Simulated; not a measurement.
Results at the PBE0-D4/def2-TZVP geometry: HOMO energy (PBE0/def2-TZVPP) -7.67 eV; zero-point energy (PBE0-D4/def2-TZVP) 96.8 kJ/mol; HOMO energy (B3LYP/def2-TZVPP) -7.39 eV.

Each molecule was computed in one conformer, which needn't be the lowest.

Q: Which molecule gave them?
A. `[GeH3][SnH3]`
B. `N#[C][SnH2][Cl]`
C. `C[O][SnH]([SH])[Cl]`
D. `[SH][Sn]([SH])([SH])[SH]`

A: D. The others give `C[O][SnH]([SH])[Cl]`: -7.93, 154.7, -7.67; `[GeH3][SnH3]`: -7.93, 113.1, -7.73; `N#[C][SnH2][Cl]`: -9.31, 60.0, -9.05.

B3LYP here is the variant with VWN-RPA as its local correlation; programs differ in this.

Wall times of runs on species here: PBE0-D4/def2-TZVP vibrational analysis (4 runs), 66 s to 2.4 min each. They ran on 2 to 4 threads of AMD EPYC 7R13 (where recorded), plus one NVIDIA H100 GPU for one of the runs. Some shared hosts and GPUs; development build.
